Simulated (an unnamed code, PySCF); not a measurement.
C3H9F2NSi, singlet, geometry from GFN2-xTB. Base run: CASSCF(2,2)/STO-3G run with PySCF.

PySCF was given this input:
```python
from pyscf import gto, scf, mcscf
import numpy

mol = gto.Mole()
mol.atom = '''
    C    -1.28556047   -0.52717301    1.74015914
    N    -0.95133588   -0.43998919    0.33554476
    C    -1.64872009   -1.42302418   -0.46417152
    Si    0.47460736    0.32478950   -0.21018683
    C     2.14667636   -0.55156968   -0.12950046
    F     0.19276305    0.77478795   -1.72472088
    F     0.57359987    1.71424567    0.58690803
    H    -2.36485454   -0.41176717    1.86424792
    H    -0.99096062   -1.49324346    2.16584976
    H    -0.78417107    0.26667173    2.28593001
    H    -1.37667319   -2.44472881   -0.17537432
    H    -1.41014050   -1.27748521   -1.51362129
    H    -2.72612902   -1.30296804   -0.32864020
    H     2.41271338   -0.81418469    0.89058668
    H     2.93523012    0.08658699   -0.51876342
    H     2.14819246   -1.46671146   -0.71502016
'''
mol.basis = 'sto-3g'
mol.verbose = 4
mol.build()

mf = scf.RHF(mol)
mf.kernel()
mc = mcscf.CASSCF(mf, 2, 2)
mc.fix_spin_(ss=0.0)
mc.kernel()
occ = numpy.linalg.eigvalsh(mc.fcisolver.make_rdm1(mc.ci, mc.ncas, mc.nelecas))[::-1]
ss = mc.fcisolver.spin_square(mc.ci, mc.ncas, mc.nelecas)[0]
print('natural occupations', occ.round(4), ' <S^2>', round(ss, 4))
```

Programs used: unnamed code, PySCF; a row that names a program was run with it.

The base run was repeated with changes; each row names its change, and settings that it needs were set with it.

```csv
change,ΔE vs base (kcal/mol),natural occupations,<S^2> of the state,outcome
base,0.000,1.99 0.01,0.00,converged
"active space = 2 electrons, 4 orbitals",___,___,0.00,converged
"active space = 2 electrons, 3 orbitals",-,-,-,not converged
start = MP2 natural orbitals,-1.45,1.98 0.02,0.00,converged
"active space = 8 electrons, 8 orbitals",-28.63,1.99 1.98 1.98 1.98 0.03 0.02 0.02 0.01,0.00,converged
"active space = 10 electrons, 9 orbitals",-,-,-,not converged
code = unnamed,-1.43,-,-,converged
state_average = 2 states,12.36,-,-,converged
conv_tol = 1e-5,0.130,1.99 0.01,0.00,converged
"active space = 6 electrons, 8 orbitals",___,___,0.00,converged
fix_spin_ = off,0.000,1.99 0.01,0.00,converged
```

Task: Fill in the missing entries.

Result: 
- active space = 2 electrons, 4 orbitals, ΔE vs base (kcal/mol): -0.69
- active space = 2 electrons, 4 orbitals, natural occupations: 1.99 0.01 0.00 0.00
- active space = 6 electrons, 8 orbitals, ΔE vs base (kcal/mol): -21.97
- active space = 6 electrons, 8 orbitals, natural occupations: 1.99 1.98 1.98 0.02 0.02 0.01 0.00 0.00

Active orbitals are taken around the Fermi level unless the row says otherwise; CASSCF can end in different local minima, and two programs can end on different orbitals. State-averaged rows give the lowest state.
